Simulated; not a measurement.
Question: Coulomb parameter of the 5f shell of the mendelevium ion Md2+ in the model configuration [Rn] 5f11 6d2, as a second difference U = [E(n + 0.5) + E(n - 0.5) - 2 E(n)] / (0.5)^2 with all orbitals relaxed. "Bare": the charge of the atom changes with n. "Screened": the 6d shell takes up the change at fixed total charge, which measures U(5f,5f) + U(6d,6d) - 2 U(5f,6d). All-electron calculation, Dirac Kohn-Sham, BLYP, spin-unpolarised, spherical densities, finite nucleus; open shells are shared between the two j in proportion to 2j + 1; Fermi nuclear charge, rms radius 5.89 fm (estimated from 0.836 A^(1/3) + 0.57 fm). Program: a radial shooting solver on a logarithmic mesh with Libxc functionals. Estimate both.

Answer: U(bare) = 14.944 eV, U(screened by 6d) = 3.491 eV.

Time and hardware: 5 timed runs behind this took 0.19 to 0.2 s of wall time each (median 0.2 s), on one thread (processor not recorded).
